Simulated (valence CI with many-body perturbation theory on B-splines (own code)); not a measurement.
# E1 transitions of Md86+

Method: valence CI with perturbative core correlation (CI+MBPT): five valence electrons over a frozen Dirac-Fock core [Ne], radial functions for each j: 9 s, 9 p, 8 d, 6 f, 3 g, 1 h, with the one-electron correlation potential Σ1, the two-electron term Σ2, the three-electron term Σ3, Breit, model QED; selected CI, second order for the rest (own B-spline code, finite nucleus).

The last digits are not significant, and no measured levels were compared; by estimate large intervals hold to a few tenths of a per cent, small ones and those within an open d or f shell to about a per cent. Among the levels kept, up to 620 cm⁻¹ of a level comes from second order outside the variational space, and about a tenth of that is noise between levels of different J, which matters for small intervals.

Lines 101 to 150 of 224 in falling wavelength, among levels below 2825.0 eV, chosen from the strongest by gf and those to the six lowest levels. Wavelengths and rates use the calculated energies. Electric multipoles are in the length gauge, E1 and E2 with the static RPA response of the core. Weak lines are less certain than strong ones. Lines between different terms over intervals too small for the method are left out, as are lines whose strength nearly cancels. The highest levels of a list are the least certain.

Levels are named by their leading jj configuration (3d3/2^4 stands for four electrons in 3d with j = 3/2), which in mixed levels can hold well under half, so a name can repeat and another be missing. Letters in brackets count levels of one name in rising energy.

| λ vac (Å) | Upper | Lower | A (s⁻¹) | S (a.u.) |
| --- | --- | --- | --- | --- |
| 19.89 | (3s 3p1/2^2 3p3/2 3d5/2) J=1/2 | (3s^2 3p1/2 3p3/2 3d3/2) J=1/2 [b] | 1.49e+11 | 1.16e-03 |
| 19.84 | (3s 3p1/2^2 3p3/2 3d5/2) J=7/2 [b] | (3s^2 3p1/2 3p3/2 3d3/2) J=5/2 [b] | 8.83e+10 | 2.72e-03 |
| 19.00 | (3s^2 3p1/2 3d3/2 3d5/2) J=5/2 [b] | (3s^2 3p1/2 3p3/2 3d3/2) J=5/2 [b] | 3.74e+10 | 7.59e-04 |
| 18.78 | (3s^2 3p1/2 3p3/2 3d5/2) J=3/2 [a] | (3s^2 3p1/2 3p3/2^2) J=1/2 | 9.83e+09 | 1.28e-04 |
| 18.69 | (3s^2 3p1/2 3p3/2 3d5/2) J=7/2 [a] | (3s^2 3p1/2 3p3/2^2) J=5/2 | 5.07e+09 | 1.31e-04 |
| 18.54 | (3s 3p1/2^2 3p3/2 3d5/2) J=3/2 [a] | (3s^2 3p1/2 3p3/2 3d3/2) J=3/2 [b] | 8.38e+10 | 1.05e-03 |
| 18.24 | (3s 3p1/2^2 3p3/2 3d5/2) J=3/2 [a] | (3s 3p1/2^2 3p3/2^2) J=1/2 | 8.78e+10 | 1.05e-03 |
| 18.12 | (3s^2 3p1/2 3p3/2 3d5/2) J=3/2 [a] | (3s^2 3p1/2 3p3/2^2) J=5/2 | 1.17e+11 | 1.38e-03 |
| 17.99 | (3s^2 3p1/2 3p3/2 3d5/2) J=5/2 [a] | (3s^2 3p1/2 3p3/2^2) J=5/2 | 7.01e+11 | 1.21e-02 |
| 17.93 | (3s 3p1/2^2 3p3/2 3d5/2) J=3/2 [a] | (3s^2 3p1/2 3p3/2 3d3/2) J=3/2 [a] | 4.41e+11 | 5.01e-03 |
| 17.91 | (3s^2 3p1/2 3d3/2 3d5/2) J=7/2 [a] | (3s^2 3p1/2 3p3/2 3d3/2) J=7/2 | 3.39e+11 | 7.69e-03 |
| 17.85 | (3s^2 3p1/2 3d3/2 3d5/2) J=5/2 [c] | (3s^2 3p1/2 3p3/2 3d3/2) J=3/2 [c] | 1.51e+12 | 2.55e-02 |
| 17.72 | (3s^2 3p1/2 3p3/2 3d5/2) J=3/2 [a] | (3s^2 3p1/2 3p3/2^2) J=3/2 | 1.01e+12 | 1.11e-02 |
| 17.65 | (3s^2 3p1/2 3d3/2 3d5/2) J=5/2 [b] | (3s^2 3p1/2 3p3/2 3d3/2) J=7/2 | 4.54e+10 | 7.38e-04 |
| 17.59 | (3s^2 3p1/2 3p3/2 3d5/2) J=5/2 [a] | (3s^2 3p1/2 3p3/2^2) J=3/2 | 3.71e+11 | 5.98e-03 |
| 17.58 | (3s 3p1/2^2 3p3/2 3d5/2) J=5/2 | (3s 3p1/2^2 3p3/2^2) J=5/2 | 1.07e+12 | 1.73e-02 |
| 17.58 | (3s 3p1/2^2 3p3/2 3d5/2) J=3/2 [b] | (3s^2 3p1/2 3p3/2 3d3/2) J=3/2 [b] | 5.87e+10 | 6.30e-04 |
| 17.56 | (3s^2 3p1/2^2 3d5/2) J=5/2 | (3s^2 3p1/2^2 3p3/2) J=3/2 | 1.56e+12 | 2.51e-02 |
| 17.56 | (3s^2 3p1/2 3d3/2 3d5/2) J=5/2 [a] | (3s^2 3p1/2 3p3/2 3d3/2) J=5/2 [a] | 3.58e+11 | 5.74e-03 |
| 17.52 | (3s^2 3p1/2 3p3/2 3d5/2) J=3/2 [b] | (3s^2 3p1/2 3p3/2^2) J=1/2 | 1.54e+12 | 1.64e-02 |
| 17.52 | (3s^2 3p1/2 3d3/2 3d5/2) J=3/2 [b] | (3s^2 3p1/2 3p3/2 3d3/2) J=3/2 [c] | 3.83e+11 | 4.07e-03 |
| 17.52 | (3s 3p1/2^2 3p3/2 3d5/2) J=3/2 [b] | (3s^2 3p1/2 3p3/2 3d3/2) J=1/2 [a] | 4.11e+11 | 4.36e-03 |
| 17.50 | (3s^2 3p1/2 3d3/2 3d5/2) J=5/2 [b] | (3s^2 3p1/2 3p3/2 3d3/2) J=3/2 [b] | 1.30e+12 | 2.06e-02 |
| 17.49 | (3s^2 3p1/2 3d3/2 3d5/2) J=7/2 [a] | (3s^2 3p1/2 3p3/2 3d3/2) J=5/2 [a] | 1.29e+12 | 2.73e-02 |
| 17.45 | (3s^2 3p1/2 3d3/2 3d5/2) J=9/2 | (3s^2 3p1/2 3p3/2 3d3/2) J=7/2 | 1.62e+12 | 4.24e-02 |
| 17.43 | (3s^2 3p1/2 3p3/2 3d5/2) J=1/2 | (3s^2 3p1/2 3p3/2^2) J=1/2 | 1.95e+12 | 1.02e-02 |
| 17.42 | (3s^2 3p1/2 3p3/2 3d5/2) J=5/2 [b] | (3s^2 3p1/2 3p3/2^2) J=5/2 | 5.61e+11 | 8.77e-03 |
| 17.40 | (3s^2 3p1/2 3d3/2 3d5/2) J=3/2 [a] | (3s^2 3p1/2 3p3/2 3d3/2) J=3/2 [b] | 8.50e+11 | 8.84e-03 |
| 17.40 | (3s 3p1/2^2 3p3/2 3d5/2) J=1/2 | (3s 3p1/2^2 3p3/2^2) J=1/2 | 1.45e+12 | 7.52e-03 |
| 17.34 | (3s^2 3p1/2 3d3/2 3d5/2) J=3/2 [b] | (3s^2 3p1/2 3p3/2 3d3/2) J=1/2 [b] | 1.20e+12 | 1.23e-02 |
| 17.34 | (3s^2 3p1/2 3d3/2 3d5/2) J=3/2 [a] | (3s^2 3p1/2 3p3/2 3d3/2) J=1/2 [a] | 4.93e+11 | 5.07e-03 |
| 17.34 | (3s 3p1/2^2 3p3/2 3d5/2) J=7/2 [a] | (3s 3p1/2^2 3p3/2^2) J=5/2 | 1.65e+12 | 3.40e-02 |
| 17.31 | (3s 3p1/2^2 3p3/2 3d5/2) J=3/2 [b] | (3s 3p1/2^2 3p3/2^2) J=1/2 | 9.29e+11 | 9.52e-03 |
| 17.27 | (3s^2 3p1/2 3p3/2 3d5/2) J=7/2 [b] | (3s^2 3p1/2 3p3/2^2) J=5/2 | 2.68e+12 | 5.46e-02 |
| 17.26 | (3s^2 3p1/2 3d3/2 3d5/2) J=5/2 [a] | (3s^2 3p1/2 3p3/2 3d3/2) J=3/2 [a] | 1.72e+12 | 2.63e-02 |
| 17.26 | (3s^2 3p1/2 3d3/2 3d5/2) J=1/2 | (3s^2 3p1/2 3p3/2 3d3/2) J=3/2 [b] | 3.46e+11 | 1.76e-03 |
| 17.24 | (3s^2 3p1/2 3d3/2 3d5/2) J=5/2 [b] | (3s^2 3p1/2 3p3/2 3d3/2) J=5/2 [a] | 4.12e+11 | 6.25e-03 |
| 17.20 | (3s^2 3p1/2 3d3/2 3d5/2) J=1/2 | (3s^2 3p1/2 3p3/2 3d3/2) J=1/2 [a] | 1.41e+12 | 7.08e-03 |
| 17.17 | (3s 3p1/2^2 3p3/2 3d5/2) J=3/2 [a] | (3s 3p1/2^2 3p3/2^2) J=5/2 | 2.35e+11 | 2.35e-03 |
| 17.15 | (3s^2 3p1/2 3d3/2 3d5/2) J=3/2 [a] | (3s^2 3p1/2 3p3/2 3d3/2) J=5/2 [a] | 2.14e+11 | 2.13e-03 |
| 17.14 | (3s^2 3p1/2 3d3/2 3d5/2) J=3/2 [a] | (3s 3p1/2^2 3p3/2^2) J=1/2 | 1.46e+11 | 1.45e-03 |
| 17.12 | (3s^2 3p1/2 3d3/2 3d5/2) J=5/2 [c] | (3s^2 3p1/2 3p3/2 3d3/2) J=5/2 [b] | 1.82e+11 | 2.71e-03 |
| 17.12 | (3s 3p1/2^2 3p3/2 3d5/2) J=1/2 | (3s^2 3p1/2 3p3/2 3d3/2) J=3/2 [a] | 1.36e+11 | 6.72e-04 |
| 17.08 | (3s^2 3p1/2 3d3/2 3d5/2) J=7/2 [b] | (3s^2 3p1/2 3p3/2 3d3/2) J=5/2 [b] | 1.68e+12 | 3.31e-02 |
| 17.05 | (3s^2 3p1/2 3p3/2 3d5/2) J=5/2 [b] | (3s^2 3p1/2 3p3/2^2) J=3/2 | 2.66e+12 | 3.91e-02 |
| 17.03 | (3s 3p1/2^2 3p3/2 3d5/2) J=3/2 [b] | (3s^2 3p1/2 3p3/2 3d3/2) J=3/2 [a] | 1.41e+11 | 1.38e-03 |
| 17.00 | (3s^2 3p1/2 3d3/2 3d5/2) J=1/2 | (3s 3p1/2^2 3p3/2^2) J=1/2 | 1.16e+11 | 5.63e-04 |
| 16.96 | (3s^2 3p1/2 3d3/2 3d5/2) J=5/2 [b] | (3s^2 3p1/2 3p3/2 3d3/2) J=3/2 [a] | 1.97e+11 | 2.84e-03 |
| 16.95 | (3s^2 3p1/2 3p3/2 3d5/2) J=3/2 [b] | (3s^2 3p1/2 3p3/2^2) J=5/2 | 2.33e+11 | 2.24e-03 |
| 16.89 | (3s 3p1/2^2 3p3/2 3d5/2) J=7/2 [b] | (3s 3p1/2^2 3p3/2^2) J=5/2 | 7.66e+11 | 1.46e-02 |

The run behind this took 2.9 min on one thread of Arm Neoverse V1. The host was shared with other jobs, which can slow a run.
